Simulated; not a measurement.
Input:

Input:
```yaml
crystal:
  periodic: [false, false, false]
  atoms:
    - {symbol: S, position_ang: [-1.27126078, -0.27002223, -0.00852405]}
    - {symbol: S, position_ang: [0.62485943, -0.25329308, 0.00830410]}
    - {symbol: O, position_ang: [1.29280268, 1.04663060, 0.00043989]}
basis:
  gaussian:
    orbitals: def2-TZVP
hamiltonian:
  xc: {name: PBE0}
relax: {f_tol: 0.003, max_steps: 100}
```

Task: Which total energy does the run end on?

Result: -871.28952 Eh (PBE0/def2-TZVP). The basis has 105 functions.
